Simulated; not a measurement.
Reactions of ClF₂In (`[F][In]([F])[Cl]`).

Calculated with an electronic-structure code (gas phase, PBE0-D4/def2-TZVP geometries, no zero-point term in ΔE). CCSD(T)/CBS adds triple-zeta CCSD(T) − MP2 to the extrapolated MP2 energy (def2 sets, frozen cores). This one scheme is used for every species. Functionals use def2-TZVPP. def2 core potentials past Kr. For Br, Ga, In, Se, Zr outer-core shells are correlated without core-valence functions, which leaves a few kJ/mol of doubt a bond. Scalar relativity is left out up to krypton. Each species was taken in one conformer, which may not be the lowest.

| reaction | CCSD(T)/CBS(def2) (kJ/mol) |
| --- | --- |
| `[F][In]([F])[Cl]` + `CC(C)(C)[NH][Zr]([F])([F])[F]` → `CC(C)(C)[NH][In]([F])[F]` + `[F][Zr]([F])([F])[Cl]` | -2 |
| `[F][In]([F])[Cl]` + HBr → `[F][In]([F])[Br]` + HCl | -23 |
| `[F][In]([F])[Cl]` + `C=C[SiH](F)F` → `C=[CH][In]([F])[Cl]` + `F[SiH](F)F` | ? |
| `[F][In]([F])[Cl]` + `[SeH][SiH]1[CH2][AlH]1` → `[F][In]([F])[SeH]` + `Cl[SiH]1[CH2][AlH]1` | ? |
| `[F][In]([F])[Cl]` + `[F][Ga-]1([Cl])[O]C=CC=[O+]1` → `[F][In-]1([Cl])[O]C=CC=[O+]1` + `[F][Ga]([F])[Cl]` | 1 |
| `[F][In]([F])[Cl]` + `[SiH3]N[SiH3]` → `[F][In]([Cl])[N]([SiH3])[SiH3]` + H–F | 4 |

(1) Fill in the missing values. (Best estimate.)

Largest T1 diagnostic: 0.018, for `[F][In-]1([Cl])[O]C=CC=[O+]1`.

## Answers

(1) The calculation gave: `[F][In]([F])[Cl]` + `C=C[SiH](F)F` → `C=[CH][In]([F])[Cl]` + `F[SiH](F)F`: -112.2 kJ/mol; `[F][In]([F])[Cl]` + `[SeH][SiH]1[CH2][AlH]1` → `[F][In]([F])[SeH]` + `Cl[SiH]1[CH2][AlH]1`: -39.1 kJ/mol.

Wall times of runs on species here (2 to 19 atoms): PBE0-D4/def2-TZVPP single point (19 runs), 0.15 to 12 s each on 2 to 5 threads, plus one NVIDIA H100 GPU for 5 of the runs; PBE0-D4/def2-TZVP vibrational analysis (16 runs), 1.2 s to 4.3 min each on 2 to 4 threads, plus one NVIDIA H100 GPU for 3 of the runs. They ran on various AMD EPYC and Arm Neoverse processors (where recorded). Some hosts and some GPUs were shared, so the times are rough. The program was a development build.
